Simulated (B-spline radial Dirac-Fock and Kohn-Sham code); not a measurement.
Level of theory: Dirac-Fock (average of configuration) total-energy differences with a finite nucleus, the Breit interaction including its frequency dependence, and self-energy and vacuum-polarisation corrections; an atomic code on a B-spline grid. Free neutral atoms up to Cf, the lines Kα1, Kβ1, Lα1, Lβ1, Lβ2, Lγ1, Lℓ and Mα1 where both subshells are closed (so no Lα of most 3d metals and no Mα of most lanthanides); Na, Y were not searched.

Task: Np Lβ1 is computed at 17748.4 eV. Which of the searched lines of other elements lie within 146 eV and could overlap it in an energy-dispersive spectrum?

Result: Am Lβ2 at 17672.4 eV (-76); Zr Kβ1 at 17663.4 eV (-85); Ra Lγ1 at 17842.5 eV (+94).
